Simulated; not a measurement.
Sc+, 20 electrons, occupied as [Ar] 3d0.75 4s1 4d0.25 (fractional occupations, a model configuration). Calculated with a radial shooting solver on a logarithmic mesh with Libxc functionals: scalar-relativistic Kohn-Sham, XLYP, spin-unpolarised, spherical densities, point nucleus.

Local quantities along the radius. ELF = 1/(1 + alpha^2) is the electron localisation function; alpha = (tau - tau_W)/tau_unif compares the Pauli kinetic energy density with that of the uniform gas. tau is taken from the large components.

```
   r/bohr * ELF (the largest magnitude, 1, reaches the edge; | marks zero)
 0.005699 |                                                      *
 0.007601 |                                                      *
  0.01022 |                                                      *
  0.01363 |                                                      *
  0.01818 |                                                      *
  0.02444 |                                                      *
   0.0326 |                                                      *
  0.04348 |                                                     *
  0.05845 |                                                 *
  0.07796 |                                  *
   0.1048 |               *
   0.1398 |                *
   0.1865 |                                  *
   0.2507 |                                             *
   0.3344 |                                            *
    0.446 |                     *
   0.5996 |      *
   0.7997 |                                  *
    1.067 |                                              *
    1.434 |                                       *
    1.913 |             *
    2.551 |    *
     3.43 |             *
    4.574 |    *
    6.101 *
    8.203 *
    10.94 *
    14.59 *
```

On this mesh the ELF has minima near r = 0.12, 0.60, 2.6 bohr, which separate the shells, and maxima near 0.29 (0.85), 1.1 (0.86), 3.4 (0.26).

The run behind this took 0.1 s on one thread of Arm Neoverse V2. The host was shared with other jobs, which can slow a run.
